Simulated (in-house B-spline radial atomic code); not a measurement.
Inner levels of seaborgium as electrons are removed. A shift is the extra binding of the orbital against the neutral atom ([Rn] 5f14 6d4 7s2). Computed with an all-electron radial atomic-structure program (B-spline basis): non-relativistic Hartree-Fock, average of the configuration, point nuclei.

This level leaves out relativity, spin-orbit splitting included, which matters for heavy ions.

```csv
ion,configuration,shift of 4f (eV),shift of 2p (eV),shift of 5d (eV),radius of 4f (bohr),radius of 2p (bohr),radius of 5d (bohr),Σ<r²> (bohr²),change of density at nucleus (bohr⁻³)
Sg,[Rn] 5f14 6d4 7s2,0,0,0,0.27206,0.049976,0.66857,101.04,-
Sg+,[Rn] 5f14 6d3 7s2,9.9258,9.9665,9.9071,0.27206,0.049976,0.66864,83.405,14.84
Sg2+,[Rn] 5f14 6d3 7s1,17.54,17.586,17.508,0.27206,0.049976,0.6686,66.681,1.247
Sg3+,[Rn] 5f14 6d3,26.015,26.073,25.959,0.27206,0.049976,0.66854,53.506,-18.276
Sg4+,[Rn] 5f14 6d2,39.3,39.453,39.164,0.27205,0.049976,0.66854,48.097,-12.141
Sg5+,[Rn] 5f14 6d1,53.528,53.815,53.268,0.27205,0.049976,0.66849,43.466,-4.903
Sg6+,[Rn] 5f14,68.597,69.059,68.165,0.27204,0.049976,0.66839,39.391,3.293
```

Run times: 7 timed runs behind this took 0.11 to 0.18 s of wall time each (median 0.13 s), on one thread (processor not recorded).
